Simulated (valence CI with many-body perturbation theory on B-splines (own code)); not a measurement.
# E1 line list for Ts¹¹²⁺

Method: valence CI with perturbative core correlation (CI+MBPT): three valence electrons over a frozen Dirac-Fock core [He], radial functions for each j: 11 s, 11 p, 9 d, 7 f, 5 g, 2 h, 1 i, with the one-electron correlation potential Σ1 (screened to all orders), the two-electron term Σ2, the three-electron term Σ3, Breit, model QED; selected single and double excitations, second order for the rest (own B-spline code, finite nucleus).

No measured spectrum was set against this ion. As an estimate, large intervals hold to a few tenths of a per cent, small ones and those within an open d or f shell to about a per cent. The start configuration was taken from a lighter ion of the sequence.

Lines 51 to 100 of 296 in falling wavelength, among levels below 414770 × 10³ cm⁻¹, chosen from the strongest by gf and those to the six lowest levels. Wavelengths and rates use the calculated energies. Electric multipoles are in the length gauge, E1 and E2 with the static RPA response of the core. Weak lines are less certain than strong ones. Lines between different terms over intervals too small for the method are left out, as are lines whose strength nearly cancels.

Levels are named by their leading jj configuration (3d3/2^4 stands for four electrons in 3d with j = 3/2), which in mixed levels can hold well under half, so a name can repeat and another be missing. Letters in brackets count levels of one name in rising energy.

```tsv
λ vac (Å)	Upper	Lower	A (s⁻¹)	S (a.u.) with core polarisation	S without
2.783	(2p1/2^2 3d3/2) J=3/2	(2p1/2^2 3p1/2) J=1/2	1.98e+14	8.43e-03	8.43e-03
2.780	(2s^2 3d3/2) J=3/2	(2s^2 3p1/2) J=1/2	1.61e+14	6.81e-03	6.81e-03
2.770	(2s 2p1/2 3d3/2) J=3/2 [a]	(2s 2p1/2 3p1/2) J=1/2 [a]	1.87e+14	7.85e-03	7.85e-03
2.768	(2s 2p1/2 3p3/2) J=3/2 [a]	(2s 2p1/2 3s) J=1/2 [a]	2.24e+14	9.40e-03	9.40e-03
2.766	(2s 2p1/2 3p3/2) J=5/2	(2s 2p1/2 3s) J=3/2	2.70e+14	1.69e-02	1.69e-02
2.766	(2s 2p1/2 3d3/2) J=5/2	(2s 2p1/2 3p1/2) J=3/2	2.00e+14	1.25e-02	1.25e-02
2.765	(2s^2 3p3/2) J=3/2	(2s^2 3s) J=1/2	2.68e+14	1.12e-02	1.12e-02
2.755	(2s 2p1/2 3p3/2) J=3/2 [b]	(2s 2p1/2 3s) J=3/2	1.17e+14	4.84e-03	4.84e-03
2.754	(2s 2p1/2 3d3/2) J=3/2 [b]	(2s 2p1/2 3p1/2) J=3/2	8.64e+13	3.56e-03	3.56e-03
1.721	(2p1/2^2 4p1/2) J=1/2	(2p1/2^2 3d3/2) J=3/2	3.01e+14	1.52e-03	1.52e-03
1.721	(2s 2p1/2 4p1/2) J=1/2 [a]	(2s 2p1/2 3d3/2) J=3/2 [a]	2.90e+14	1.46e-03	1.46e-03
1.720	(2s 2p1/2 4p1/2) J=3/2	(2s 2p1/2 3d3/2) J=5/2	2.26e+14	2.27e-03	2.27e-03
1.718	(2s^2 4p1/2) J=1/2	(2s^2 3d3/2) J=3/2	2.84e+14	1.42e-03	1.42e-03
1.716	(2s 2p1/2 4p1/2) J=1/2 [b]	(2s 2p1/2 3d3/2) J=3/2 [b]	1.71e+14	8.51e-04	8.51e-04
1.712	(2s 2p1/2 4s) J=3/2	(2s 2p1/2 3p3/2) J=3/2 [b]	1.61e+14	1.59e-03	1.59e-03
1.710	(2p1/2^2 4s) J=1/2	(2p1/2^2 3p3/2) J=3/2	7.56e+14	3.73e-03	3.73e-03
1.709	(2s 2p1/2 4s) J=1/2 [a]	(2s 2p1/2 3p3/2) J=3/2 [a]	7.29e+14	3.59e-03	3.59e-03
1.708	(2s 2p1/2 4s) J=1/2 [b]	(2s 2p1/2 3p3/2) J=1/2	3.12e+14	1.54e-03	1.54e-03
1.708	(2s 2p1/2 4s) J=3/2	(2s 2p1/2 3p3/2) J=5/2	5.73e+14	5.64e-03	5.64e-03
1.707	(2s^2 4s) J=1/2	(2s^2 3p3/2) J=3/2	7.62e+14	3.74e-03	3.74e-03
1.707	(2s 2p1/2 4s) J=1/2 [b]	(2s 2p1/2 3p3/2) J=3/2 [b]	4.19e+14	2.05e-03	2.05e-03
1.519	(2s^2 4p3/2) J=3/2	(2s^2 3d5/2) J=5/2	1.01e+14	6.99e-04	6.99e-04
1.517	(2s 2p1/2 4p3/2) J=5/2	(2s 2p1/2 3d5/2) J=7/2	8.82e+13	9.12e-04	9.12e-04
1.450	(2s 2p1/2 4f5/2) J=3/2	(2s 2p1/2 3d5/2) J=3/2	1.16e+14	6.96e-04	6.96e-04
1.449	(2p1/2^2 4f5/2) J=5/2	(2p1/2^2 3d5/2) J=5/2	1.44e+14	1.30e-03	1.30e-03
1.449	(2s 2p1/2 4f5/2) J=5/2 [b]	(2s 2p1/2 3d5/2) J=5/2 [b]	1.00e+14	9.04e-04	9.04e-04
1.447	(2s 2p1/2 4f5/2) J=5/2 [a]	(2s 2p1/2 3d5/2) J=5/2 [a]	1.34e+14	1.20e-03	1.20e-03
1.446	(2s^2 4f5/2) J=5/2	(2s^2 3d5/2) J=5/2	1.44e+14	1.29e-03	1.29e-03
1.446	(2s 2p1/2 4f5/2) J=7/2	(2s 2p1/2 3d5/2) J=7/2	1.33e+14	1.59e-03	1.59e-03
1.427	(2s 2p1/2 4f7/2) J=7/2 [a]	(2s 2p1/2 3d5/2) J=5/2 [b]	1.44e+14	1.66e-03	1.66e-03
1.423	(2s 2p1/2 4f7/2) J=5/2	(2s 2p1/2 3d5/2) J=3/2	1.98e+15	1.68e-02	1.68e-02
1.422	(2p1/2^2 4f7/2) J=7/2	(2p1/2^2 3d5/2) J=5/2	2.23e+15	2.53e-02	2.53e-02
1.422	(2s 2p1/2 4f7/2) J=7/2 [b]	(2s 2p1/2 3d5/2) J=5/2 [b]	1.91e+15	2.17e-02	2.17e-02
1.422	(2s 2p1/2 4f7/2) J=5/2	(2s 2p1/2 3d5/2) J=5/2 [b]	2.24e+14	1.91e-03	1.91e-03
1.420	(2s 2p1/2 4f7/2) J=7/2 [a]	(2s 2p1/2 3d5/2) J=5/2 [a]	2.08e+15	2.35e-02	2.35e-02
1.419	(2s^2 4f7/2) J=7/2	(2s^2 3d5/2) J=5/2	2.22e+15	2.51e-02	2.51e-02
1.419	(2s 2p1/2 4f7/2) J=9/2	(2s 2p1/2 3d5/2) J=7/2	2.22e+15	3.14e-02	3.14e-02
1.419	(2s 2p1/2 4f7/2) J=7/2 [b]	(2s 2p1/2 3d5/2) J=7/2	1.83e+14	2.07e-03	2.07e-03
1.414	(2s 2p1/2 4f7/2) J=7/2 [b]	(2s 2p1/2 3d5/2) J=5/2 [a]	1.30e+14	1.46e-03	1.46e-03
1.362	(2p1/2^2 4d3/2) J=3/2	(2p1/2^2 3p3/2) J=3/2	2.13e+14	1.06e-03	1.06e-03
1.360	(2s 2p1/2 4d3/2) J=3/2 [a]	(2s 2p1/2 3p3/2) J=3/2 [a]	1.95e+14	9.66e-04	9.66e-04
1.359	(2s 2p1/2 4d3/2) J=5/2	(2s 2p1/2 3p3/2) J=5/2	1.83e+14	1.36e-03	1.36e-03
1.358	(2s^2 4d3/2) J=3/2	(2s^2 3p3/2) J=3/2	2.12e+14	1.05e-03	1.05e-03
1.324	(2s 2p1/2 4f5/2) J=5/2 [a]	(2s 2p1/2 3d3/2) J=3/2 [b]	1.66e+14	1.14e-03	1.14e-03
1.320	(2s 2p1/2 4f5/2) J=3/2	(2s 2p1/2 3d3/2) J=1/2	1.70e+15	7.74e-03	7.74e-03
1.319	(2s 2p1/2 4f5/2) J=5/2 [b]	(2s 2p1/2 3d3/2) J=3/2 [b]	1.76e+15	1.19e-02	1.19e-02
1.319	(2s 2p1/2 4f5/2) J=3/2	(2s 2p1/2 3d3/2) J=3/2 [b]	5.21e+14	2.36e-03	2.36e-03
1.319	(2p1/2^2 4f5/2) J=5/2	(2p1/2^2 3d3/2) J=3/2	2.28e+15	1.55e-02	1.55e-02
1.318	(2s 2p1/2 4f5/2) J=5/2 [a]	(2s 2p1/2 3d3/2) J=3/2 [a]	2.11e+15	1.43e-02	1.43e-02
1.317	(2s 2p1/2 4f5/2) J=7/2	(2s 2p1/2 3d3/2) J=5/2	2.27e+15	2.04e-02	2.04e-02
```

Cost: the run behind this took 2.1 min (wall time) on one thread of Arm Neoverse V1. The host was shared, so the time is rough.
